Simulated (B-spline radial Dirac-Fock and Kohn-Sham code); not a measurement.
## The N4-O23O23 Auger spectrum of Hs⁷⁺

System: the Hs⁷⁺ ion, configuration [Rn] 5f14 6d1 (predicted ground configuration).

The computed values come from a radial finite-basis atomic code: Dirac-Fock (average of configuration) total-energy differences with a finite nucleus, the Breit interaction including its frequency dependence, and self-energy and vacuum-polarisation corrections. The two-hole levels come from diagonalising the Coulomb interaction among the jj configurations; intensities are independent-particle Coulomb rates. Kinetic energies are from the vacuum level. No correlation. Open outer shells are spectators and are not coupled to the holes.

```
kinetic energy (eV)  J  leading jj holes (weight)  leading LS term (weight)
              190.8  0                O2O2 (1.00)                ³P0 (0.65)
              355.8  2                O2O3 (1.00)                ¹D2 (0.68)
              359.2  1                O2O3 (1.00)                ³P1 (1.00)
              514.0  0                O3O3 (1.00)                ¹S0 (0.65)
              521.1  2                O3O3 (1.00)                ³P2 (0.68)
```

The intensity is shared as follows: 355.8 eV 48.3 %, 190.8 eV 35.5 %, 521.1 eV 10.8 %, 359.2 eV 3.6 %, 514.0 eV 1.7 %.

The strongest line, by its leading LS label ¹D2, lies at 355.8 eV. The mean weight of the leading component is 1.00 in jj and 0.73 in LS coupling, so jj labels describe these levels better.

Run: 70 s of CPU time on 1 thread of AMD EPYC 7R43 64-Core Processor (shared host), peak memory 0.64 GiB.
